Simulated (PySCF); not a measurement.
Related species of one series. Computed, not measured: core-valence-separated Tamm–Dancoff BHandHLYP/aug-pcX-1 (pcseg-1 on H, def2-SVPD on Si) in PySCF, non-relativistic, gas phase, PBE0-D3(BJ)/def2-SVP geometry. BHandHLYP without relativity tends to put these K edges a few eV too low, so spacings mean more than positions. One conformer each. Roots within 0.03 eV on the same or equivalent atoms are summed; «strongest» means within the roots computed.

Question: Order them by the first intense line (a tenth or more of the edge's strongest) of the oxygen K edge, lowest first.
A. `[NH2:1][CH2:2][SiH2:3][OH:4]`
B. `[O:1]=[C:2]([SiH2:3][OH:4])[C:5]([F:6])([F:7])[F:8]`
C. `[CH3:1][CH:2]([CH3:3])[O:4][SiH2:5][OH:6]`

Answer: B (528.06 eV), C (531.89 eV), A (532.14 eV).

```tsv
SMILES	E (eV)	f	core hole on	site	polarised	strongest line (eV)	its f
O=C([SiH2]O)C(F)(F)F	528.06	0.055	O1	carbonyl oxygen	normal to the local trigonal plane (1s→π*)	528.06	0.055
CC(C)O[SiH2]O	531.89	0.017	O6	silanol oxygen	–	534.03	0.025
NC[SiH2]O	532.14	0.006	O4	silanol oxygen	–	533.26	0.019
```

The range is 4.08 eV. The lines marked π* (up to 528.06 eV) lie below the first intense lines of the neutral species whose SMILES has no multiple bond at oxygen (from 531.89 eV).

Question: Order them by the first intense line (a tenth or more of the edge's strongest) of the carbon K edge, lowest first.
A. `[OH:1][SiH2:2][CH:3]([F:4])[F:5]`
B. `[CH3:1][CH:2]([CH3:3])[O:4][SiH2:5][OH:6]`
C. `[NH2:1][CH2:2][SiH2:3][OH:4]`
D. `[O:1]=[C:2]([SiH2:3][OH:4])[C:5]([F:6])([F:7])[F:8]`
E. `[N:1]#[C:2][SiH2:3][OH:4]`

Answer: D (282.56 eV), E (282.88 eV), B (285.33 eV), C (285.61 eV), A (288.22 eV).

| SMILES | E (eV) | f | core hole on | site | polarised | strongest line (eV) | its f |
| --- | --- | --- | --- | --- | --- | --- | --- |
| O=C([SiH2]O)C(F)(F)F | 282.56 | 0.074 | C2 | carbonyl carbon | normal to the local trigonal plane (1s→π*) | 282.56 | 0.074 |
| N#C[SiH2]O | 282.88 | 0.046 | C2 | cyano carbon | across the triple bond (1s→π*) | 283.00 | 0.052 |
| CC(C)O[SiH2]O | 285.33 | 0.011 | C1 | methyl carbon | – | 285.99 | 0.057, sum of 2 |
| NC[SiH2]O | 285.61 | 0.016 | C2 | sp3 carbon bound to nitrogen | – | 287.15 | 0.030 |
| O[SiH2]C(F)F | 288.22 | 0.060 | C3 | CHF2 carbon | – | 288.22 | 0.060 |

The range is 5.66 eV. The lines marked π* (up to 282.88 eV) lie below the first intense lines of the neutral species whose SMILES has no multiple bond at carbon (from 285.33 eV).

Cost: 5 timed runs behind this (inputs of 7 to 16 atoms) needed 16 to 42 s of wall time each (median 22 s), on one thread (processor not recorded).
